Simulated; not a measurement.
boric acid (H3BO3), singlet, geometry from GFN2-xTB. This is the Cs conformer, with one O–H turned the opposite way to the other two, and not the lowest one (C3h). MP2 with frozen core (the 1s orbitals of B and O are not correlated).

The input:
Input:
```yaml
crystal:
  periodic: [false, false, false]
  atoms:
    - {symbol: O, position_ang: [-1.14257544, -0.76938954, -0.03182750]}
    - {symbol: B, position_ang: [-0.00770897, -0.03931797, -0.00346985]}
    - {symbol: O, position_ang: [-0.11414081, 1.32224772, 0.13027114]}
    - {symbol: O, position_ang: [1.17041255, -0.70476858, -0.10979414]}
    - {symbol: H, position_ang: [-1.93446708, -0.23864193, 0.04760011]}
    - {symbol: H, position_ang: [0.69661442, 1.82756308, 0.14897985]}
    - {symbol: H, position_ang: [1.96682712, -0.17704808, -0.08842676]}
basis:
  gaussian:
    orbitals: aug-cc-pVTZ
magnetization: {spin_polarized: false}
correlation: {method: mp2}
```

Problem. Give the MP2 correlation energy at the level the program with MP2/aug-cc-pVTZ.

Solution. -0.8326 Eh

Problem. Predict the number of basis functions from MP2/aug-cc-pVTZ.

Solution. 253

Problem. What total energy does MP2/aug-cc-pVTZ give?

Solution. -252.1314 Eh
